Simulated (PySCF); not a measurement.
# Computed properties of Al2(mu-H)2(H)4 (Al2H6), SMILES [AlH3].[AlH3] (of the two monomers; the molecule is their bridged dimer), neutral, multiplicity 1

Al2(mu-H)2(H)4 (Al₂H₆), SMILES [AlH3].[AlH3] (of the two monomers; the molecule is their bridged dimer), neutral, multiplicity 1. Geometry: PBE0-D3(BJ)/def2-TZVP. The isomer is the one that the SMILES or the coordinates give; other isomers of the formula were not compared. The values are those of a single conformer. All values are computed for the isolated molecule unless a solvent is named; none is compared with measurement here.

**Structure.** The optimised structure has D2h symmetry. All 18 harmonic modes at PBE0-D3(BJ)/def2-TZVP (PySCF) are real, so it is a minimum.

**Vibrations.** The strongest infrared lines (harmonic, unscaled, degenerate partners summed) lie at 1478 cm⁻¹ (1003 km/mol, H 97 %), 700 cm⁻¹ (595 km/mol, H 94 %), 1973 cm⁻¹ (379 km/mol, H 94 %). The softest mode is at 199 cm⁻¹ and the zero-point energy is 27.3 kcal/mol.

**Electronic structure.** r2SCAN/def2-TZVPD (PySCF) places the frontier levels at -7.67 and -1.54 eV, a gap of 6.13 eV, and gives a dipole moment of 0.00 D and a mean polarisability of 63.5 bohr³. PBE/def2-TZVPD (PySCF) at the same geometry gives -7.35 and -1.90 eV, so its gap is 0.68 eV narrower. An orbital gap is neither the optical nor the fundamental gap.

**Excitations.** TDA-M06-2X/def2-SVPD (PySCF) has S1 at 6.44 eV (192 nm, f = 0.000, dark); the most intense of the 10 singlets computed lies at 8.32 eV (f = 0.27). T1 (TDA) is at 6.08 eV, 0.36 eV under S1. TDA-PBE/def2-SVPD (PySCF) puts S1 at 5.53 eV. No vertical singlet excitation falls in the visible range (under 3.1 eV).

**NMR.** GIAO shifts at PBE0/pcSseg-2 (PySCF) (non-relativistic, atoms alike by connectivity averaged): ¹H from 2.9 to 4.6 ppm against TMS.
